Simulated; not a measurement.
Results of the Gaussian-basis code of the program.

A structure relaxed at PBE0-D4/def2-TZVP, charge 0, multiplicity 1:

```tsv
atom	x (Å)	y (Å)	z (Å)
O1	1.037	-0.363	-1.089
C2	0.148	-0.430	-0.278
Si3	-0.797	-2.065	0.075
O4	-0.242	0.639	0.432
Si5	0.578	2.100	0.142
H6	-1.399	-2.497	-1.209
H7	0.212	-3.051	0.527
H8	-1.842	-1.868	1.107
H9	0.385	2.532	-1.260
H10	-0.092	3.037	1.071
H11	2.011	1.966	0.481
```

Question: Give its formula and SMILES.

Answer: CH6O2Si2, `O=C([SiH3])O[SiH3]`.

Question: Point group (tolerance 0.08 Å, 0.16 Å for H)?

Answer: Cs.

Question: Summarise the bond lengths by kind.

Answer: 2 × C–O 1.205 to 1.340 Å; 1 × C–Si 1.922 Å; 6 × H–Si 1.479 to 1.482 Å; 1 × O–Si 1.701 Å.

Wall time of a run on this molecule (11 atoms): PBE0-D4/def2-TZVP relaxation, 30 s. It ran on 4 threads of Arm Neoverse V1. The host was shared with other jobs. The program was a development build.
